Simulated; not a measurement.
Species: Hs3.25+. Configuration: [Rn] 5f14 6d(up 2, down 2) 7s(up 0.5, down 0.25) (fractional occupations, a model configuration).

Calculated with a radial shooting solver on a logarithmic mesh with Libxc functionals: scalar-relativistic Kohn-Sham, PBE, spin-polarised, spherical densities, point nucleus.

Energy parts (hartree):
| part | energy |
|---|---|
| total | -42622.5272 |
| kinetic | 55471.2447 |
| electron-nucleus | -112664.0980 |
| Hartree | 15206.9392 |
| exchange-correlation | -636.6131 |

Orbitals (lengths in bohr, moments of r in powers of bohr):
orbital  occ.  eigenvalue (hartree)      <r^2>   <1/r>      <r>
1s up       1             -6438.361  0.0001580   173.9  0.01044
1s down     1             -6438.361  0.0001580   173.9  0.01044
2s up       1             -1288.611   0.002312   40.92  0.04386
2s down     1             -1288.611   0.002312   40.92  0.04386
2p up       3             -986.9916   0.002341   29.84  0.04359
2p down     3             -986.9916   0.002341   29.84  0.04359
3s up       1             -342.3833    0.01500   14.66   0.1142
3s down     1             -342.3832    0.01500   14.66   0.1142
3p up       3             -261.6102    0.01764   11.65   0.1232
3p down     3             -261.6101    0.01764   11.65   0.1232
3d up       5             -209.9327    0.01498   10.55   0.1133
3d down     5             -209.9326    0.01498   10.55   0.1133
4s up       1             -96.47333    0.06728   6.402   0.2441
4s down     1             -96.47320    0.06728   6.402   0.2441
4p up       3             -70.36081    0.08398   5.268   0.2720
4p down     3             -70.36065    0.08398   5.268   0.2720
4d up       5             -50.67421    0.09056   4.726   0.2808
4d down     5             -50.67404    0.09056   4.726   0.2808
4f up       7             -31.83538    0.08288   4.376   0.2679
4f down     7             -31.83521    0.08288   4.376   0.2679
5s up       1             -24.88025     0.2641   3.007   0.4860
5s down     1             -24.88005     0.2640   3.007   0.4860
5p up       3             -16.31895     0.3521   2.477   0.5602
5p down     3             -16.31872     0.3521   2.477   0.5602
5d up       5              -9.29408     0.4596   2.104   0.6368
5d down     5              -9.29374     0.4596   2.104   0.6368
5f up       7              -2.85085     0.7493   1.631   0.7991
5f down     7              -2.85030     0.7490   1.631   0.7990
6s up       1              -5.15168      1.157   1.329    1.019
6s down     1              -5.15100      1.157   1.330    1.019
6p up       3              -2.98338      1.828   1.021    1.278
6p down     3              -2.98159      1.824   1.021    1.277
6d up       2              -1.34468      3.656  0.7076    1.794
6d down     2              -1.33911      3.643  0.7092    1.791
7s up     0.5              -1.32047      6.126  0.5419    2.349
7s down  0.25              -1.31200      6.132  0.5418    2.350

The highest occupied level is 7s down at -35.701 eV. Summed over all electrons, <r^2> = 53.20 bohr^2, which gives a Langevin (diamagnetic) susceptibility term of -42.1 x 10^-6 cm^3/mol. Spin moment in Bohr magnetons: 0.25.

The run behind this took 0.55 s on one thread (processor not recorded).
